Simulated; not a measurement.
Valence configurations of U I (all share [Rn]). All-electron calculation, scalar-relativistic Kohn-Sham, BLYP, spin-polarised, spherical densities, point nucleus; open shells are filled with parallel spins first (spin-orbit coupling, left out, can overturn this in heavy ions). Program: a radial shooting solver on a logarithmic mesh with Libxc functionals. Energies are relative to 5f3 6d1 7s2; eigenvalues in eV for spin up.

| valence | E (eV) | moment (Bohr magnetons) | e(5f) | e(6d) | e(7p) | e(7s) |
|---|---|---|---|---|---|---|
| 5f3 6d1 7s2 | 0.000 | 4 | -3.680 | -2.440 | - | -4.266 |
| 5f4 6d1 7s1 | 1.256 | 6 | -0.572 | -1.470 | - | -3.779 |
| 5f3.5 6d1 7s1.5 | 0.355 | 5 | -1.947 | -1.882 | - | -3.987 |
| 5f3 6d1.5 7s1.5 | 0.629 | 5 | -3.215 | -2.253 | - | -4.191 |
| 5f3.5 7s1.5 7p1 | 1.568 | 5 | -4.113 | - | -1.798 | -5.165 |
| 5f1 6d3 7s2 | 6.747 | 4 | -9.658 | -4.145 | - | -5.024 |
| 5f4 7s2 | -0.369 | 4 | -1.110 | - | - | -3.793 |
| 5f3 6d1 7s1 7p1 | 2.542 | 6 | -4.960 | -3.586 | -1.824 | -5.304 |
| 5f3.5 6d0.5 7s2 | -0.407 | 4 | -2.334 | -2.023 | - | -4.033 |
| 5f3 7s2 7p1 | 1.744 | 4 | -6.072 | - | -1.909 | -5.503 |

NIST lists [Rn] 5f3 6d1 7s2 as the ground configuration; this level of theory puts 5f3.5 6d0.5 7s2 lower, by 0.407 eV. The energies are those of spherical high-spin densities, not of single terms.

Timing: 10 timed runs behind this needed 0.37 to 0.61 s of wall time each (median 0.4 s), on one thread (processor not recorded).
